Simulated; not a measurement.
U2+, 90 electrons, occupied as [Rn] 5f4. Calculated with a radial shooting solver on a logarithmic mesh with Libxc functionals: scalar-relativistic Kohn-Sham, PBE, spin-polarised, spherical densities, finite nucleus; open shells are filled with parallel spins first (spin-orbit coupling, left out, can overturn this in heavy ions); Fermi nuclear charge, rms radius 5.8571 fm.

Normalised radial functions P(r) = r R(r), r in bohr:

r           6p up
0.001138   0.0026
0.001531   0.0041
0.002058   0.0066
0.002767   0.0105
0.00372    0.0167
0.004961   0.0257
0.00667    0.0396
0.008968   0.0594
0.01206    0.0858
0.01621    0.1170
0.02179    0.1465
0.0293     0.1596
0.03908    0.1354
0.05255    0.0524
0.07065   -0.0822
0.09498   -0.2021
0.1277    -0.1905
0.1717     0.0135
0.2308     0.2645
0.3079     0.2640
0.4139    -0.0879
0.5565    -0.4383
0.7482    -0.3112
1.006      0.2686
1.352      0.7808
1.818      0.8461
2.425      0.5657
3.261      0.2392
4.384      0.0613
5.894      0.0082

6p up: eigenvalue -34.749 eV, 4 radial nodes at r = 0.0595, 0.169, 0.390, 0.889 bohr, <r> = 1.83 bohr, 90 % of the charge inside 2.64 bohr.

Timing: the run behind this needed 0.35 s of wall time on one thread (processor not recorded).
